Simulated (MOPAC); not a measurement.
MOPAC input (PM7):

```
PM7 FORCE THERMO(298,298) PRECISE LET GEO-OK AUX(PRECISION=9) THREADS=1
GeS

Ge    0.00000000 1    0.00000000 1   -0.68333251 1
S     0.00000000 1    0.00000000 1    1.35949210 1
```

Output:

```
 *******************************************************************************
 **                                                                           **
 **                              MOPAC v23.2.5                                **
 **                                                                           **
 *******************************************************************************
 ** MOPAC's Digital Object Identifier: https://doi.org/10.5281/zenodo.6511958 **
 **                                                                           **
 ** Please cite the open-source release paper for use of this MOPAC version:  **
 ** J. E. Moussa and J. J. P. Stewart (2026)                                  **
 ** MOPAC: An open-source semiempirical molecular orbital program             **
 ** J. Open Source Softw., 11(119), 8025, https://doi.org/10.21105/joss.08025 **
 *******************************************************************************

                              PM7 CALCULATION RESULTS

 *******************************************************************************
 *  PM7        - The PM7 Hamiltonian to be used
 *  GEO-OK     - OVERRIDE INTERATOMIC DISTANCE AND OTHER SAFETY CHECKS
 *  LET        - OVERRIDE SOME SAFETY CHECKS
 *  PRECISE    - TIGHTER CRITERIA TO BE USED
 *  FORCE      - FORCE CALCULATION SPECIFIED
 *  AUX        - OUTPUT AUXILIARY INFORMATION
 *  THERMO     - THERMODYNAMIC QUANTITIES TO BE CALCULATED
 *******************************************************************************
PM7 FORCE THERMO(298,298) PRECISE LET GEO-OK AUX(PRECISION=9) THREADS=1
 GeS

   ATOM   CHEMICAL          X               Y               Z
  NUMBER   SYMBOL      (ANGSTROMS)     (ANGSTROMS)     (ANGSTROMS)

     1      Ge          0.00000000  *   0.00000000  *  -0.68333251  *
     2       S          0.00000000  *   0.00000000  *   1.35949210  *

          CARTESIAN COORDINATES

    NO.       ATOM           X           Y           Z

     1        Ge          0.0000      0.0000     -0.6833
     2         S          0.0000      0.0000      1.3595

 General Reference for PM7:
 "Optimization of Parameters for Semiempirical Methods VI: More Modifications to the
 NDDO Approximations and Re-optimization of Parameters", J. J. P. Stewart, J. Mol. Mod., 1:32, 19 (2013)
 https://link.springer.com/article/10.1007/s00894-012-1667-x

           Empirical Formula: Ge S  =     2 atoms

      MOLECULAR POINT GROUP   :   C*v

      RHF CALCULATION, NO. OF DOUBLY OCCUPIED LEVELS = 5

          HEAT OF FORMATION =      56.784658 KCALS/MOLE

          CARTESIAN COORDINATE DERIVATIVES

   NUMBER  ATOM         X            Y            Z

     1      Ge      0.025288     0.000000     0.000000
     2       S     -0.025288     0.000000     0.000000

 DIPOLE           X         Y         Z       TOTAL
 POINT-CHG.    -6.108     0.000     0.000     6.108
 HYBRID         1.994     0.000     0.000     1.994
 SUM           -4.114     0.000     0.000     4.114

          GRADIENT NORM =   0.03576

          MOLECULAR WEIGHT =  104.65

          ROTATIONAL CONSTANTS IN CM(-1)

          A =    0.00000000   B =    0.18164910   C =    0.18164910

           PRINCIPAL MOMENTS OF INERTIA IN UNITS OF 10**(-40)*GRAM-CM**2

          A =        0.0000   B =      154.1034   C =      154.1034

          ORIENTATION OF MOLECULE IN FORCE CALCULATION

    NO.       ATOM         X         Y         Z

     1         Ge      -0.6258    0.0000    0.0000
     2          S       1.4170    0.0000   -0.0000

    FIRST DERIVATIVES WILL BE USED IN THE CALCULATION OF SECOND DERIVATIVES

    FOR POINT-GROUP C*v  THERE ARE  84 UNIQUE SYMMETRY FUNCTIONS.

(To convert to Hartree/Bohr^2, multiply by (10^(-21) x N x a0^2)/(4.184 x 627.51) =  0.0642)

           FORCE MATRIX IN MILLIDYNES/ANGSTROM

                 Ge  1       S  2
 ------------------------------
    Ge    1   2.914007
     S    2   2.914009   2.914011

          HEAT OF FORMATION =      56.784658 KCALS/MOLE

          ZERO POINT ENERGY       0.674 KCAL/MOL

           NORMAL COORDINATE ANALYSIS (Total motion = 1 Angstrom)

   Root No.       1

                 1 Sig

                 471.6

           1   -0.3064
           2    0.0000
           3    0.0000
           4    0.6936
           5   -0.0000
           6   -0.0000

           MASS-WEIGHTED COORDINATE ANALYSIS (NORMAL COORDINATES)

   Root No.       1

                 1 Sig

                 471.6

           1   -0.5535
           2    0.0000
           3    0.0000
           4    0.8329
           5   -0.0000
           6   -0.0000

          DESCRIPTION OF VIBRATIONS

 VIBRATION          1    1Sig        ATOM PAIR     ENERGY CONTRIBUTION    RADIAL
 FREQUENCY           471.60         Ge1 -- S 2        +100.0% (100.0%)    100.0%
 TRANSITION DIPOLE   6.4078
 TRAVEL (Ang.)       0.0802
 REDUCED MASS       22.2383
 EFFECTIVE MASS     42.7410
 FORCE CONSTANT      2.9140

      SYMMETRY NUMBER FOR POINT-GROUP C*v =  1

          SYSTEM IS A GROUND STATE

 GeS

          MOLECULE IS LINEAR

          THERE ARE  1 GENUINE VIBRATIONS IN THIS SYSTEM
          THIS THERMODYNAMICS CALCULATION IS LIMITED TO
          MOLECULES WHICH HAVE NO INTERNAL ROTATIONS

                    CALCULATED THERMODYNAMIC PROPERTIES
                                          *
   TEMP. (K)   PARTITION FUNCTION   H.O.F.    ENTHALPY  HEAT CAPACITY ENTROPY
                                   KCAL/MOL   CAL/MOLE    CAL/K/MOL  CAL/K/MOL

 298.00  VIB.     0.1114D+01                   154.1586     1.3125     0.7324
         ROT.     0.1140D+04                   592.1869     1.9872    15.9751
         INT.     0.1271D+04                   746.3455     3.2997    16.7075
         TRA.     0.1035D+28                  1480.4672     4.9680    39.8513
         TOT.                       56.785    2226.8127     8.2678    56.5588

   *: NOTE: HEATS OF FORMATION ARE RELATIVE TO THE
            ELEMENTS IN THEIR STANDARD STATE AT 298K
              (=  Standard Enthalpy of Formation).

            Hvib:  Zero-point energy is not included.
                   frequencies of less than zero cm-1 are not included.
            Hrot = (3/2)RT
            Htra = (3/2)RT + pV = (5/2)RT

            Heat capacity is Cp, not Cv

          For more information, see: HTTP://OpenMOPAC.net/Manual/thermochemistry.html

           FORCE CONSTANT IN CARTESIAN COORDINATES (Millidynes/A)

    ATOM   CHEMICAL       X               Y               Z
   NUMBER   SYMBOL  FORCE CONSTANT  FORCE CONSTANT  FORCE CONSTANT

      1      Ge        2.914009        0.000180        0.000180
      2       S        2.914009        0.000180        0.000180

 **********************
 *                    *
 * JOB ENDED NORMALLY *
 *                    *
 **********************

 == MOPAC DONE ==
```
